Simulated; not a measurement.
**What each rung costs, and what it gives**

Saddle point of C3H12AlN, closed shell (C₃H₉Al ([CH3][Al]([CH3])[CH3]) + NH₃ → C₂H₈AlN ([CH3][Al]([CH3])[NH2]) + CH₄; bonds formed: C2–H5; dative contacts that become bonds: Al1–N6; bonds broken: Al1–C2, H5–N6), PBE0-D4/def2-TZVP structure:

| atom | x (Å) | y (Å) | z (Å) |
| --- | --- | --- | --- |
| Al1 | -0.0142 | -0.3557 | -0.0355 |
| C2 | 0.1311 | 1.7565 | 0.4946 |
| C3 | -1.6260 | -1.0658 | 0.8184 |
| C4 | 1.7662 | -1.1501 | 0.1416 |
| H5 | -0.1309 | 1.2618 | -0.8203 |
| N6 | -0.3407 | 0.3629 | -1.7852 |
| H7 | -0.7623 | 2.3627 | 0.6621 |
| H8 | 0.3917 | 1.3335 | 1.4784 |
| H9 | 0.9670 | 2.4137 | 0.2392 |
| H10 | -2.5062 | -0.4430 | 0.6298 |
| H11 | -1.5150 | -1.1447 | 1.9045 |
| H12 | -1.8576 | -2.0715 | 0.4511 |
| H13 | 1.8074 | -2.1367 | -0.3328 |
| H14 | 2.5445 | -0.5364 | -0.3233 |
| H15 | 2.0514 | -1.2918 | 1.1891 |
| H16 | -1.2636 | 0.3724 | -2.1966 |
| H17 | 0.3573 | 0.3320 | -2.5151 |

Barriers are electronic and count from the start structure reached by relaxing down the imaginary mode.

Basis: as named in each row; cores frozen in the correlated methods. B3LYP uses VWN-RPA correlation. Extrapolation: Hartree–Fock as exp(−7.88 √X), correlation as X^−2.97.

Times are rough, for one single point on 8 threads of a shared host (Oxide Virtual Turin-like).

The estimate by CCSD(T) at an estimated basis limit (MP2 extrapolated from triple and quadruple zeta, plus CCSD(T) − MP2 in triple zeta) is 31.27 kcal/mol.

```tsv
method	basis	time (s)	barrier (kcal/mol)	method less estimate
HF	STO-3G	under 1	59.06	27.78
PBE-D4	STO-3G	under 1	30.58	-0.69
SPW92	def2-SVP	1	19.88	-11.39
B3LYP-D4	6-31G	1	32.24	0.97
PBE-D4	def2-SVP	1	24.52	-6.75
PBE0-D4	def2-SVP	1	28.28	-2.99
SPW92	def2-TZVPP	2	20.24	-11.04
PBE-D4	def2-TZVPP	2	24.66	-6.61
BLYP-D4	def2-TZVPP	2	27.06	-4.21
BHLYP-D4	def2-TZVPP	3	33.46	2.19
B3LYP-D4	def2-TZVPP	3	29.44	-1.83
PBE0-D4	def2-TZVPP	3	27.93	-3.35
r2SCAN-D4	def2-TZVPP	3	26.45	-4.82
CAM-B3LYP-D4	def2-TZVPP	4	30.27	-1.01
wB97M-V	def2-SVP	4	30.72	-0.56
r2SCAN0-D4	def2-TZVPP	4	28.93	-2.34
B97M-V	def2-TZVPP	6	30.37	-0.91
wB97X-V	def2-TZVPP	6	30.93	-0.34
wB97M-V	def2-TZVPP	6	30.68	-0.60
B2PLYP	def2-TZVPP	8	30.47	-0.81
CCSD(T)	def2-SVP	8	34.71	3.44
PBE-QIDH	def2-TZVPP	8	30.32	-0.95
RPA on PBE	def2-TZVPP	9	31.80	0.53
MP2	def2-QZVPP	28	29.74	-1.53
CCSD(T)	def2-TZVPP	220	31.87	0.59
```

All methods are single points on the PBE0-D4 structures.

The T1 diagnostic stays at or below 0.010.

The step is the kind of exchange with an N–H group that builds nitride films in atomic layer and chemical vapour deposition.

Labels in which every atom is bracketed show which atoms are joined, not bond orders.
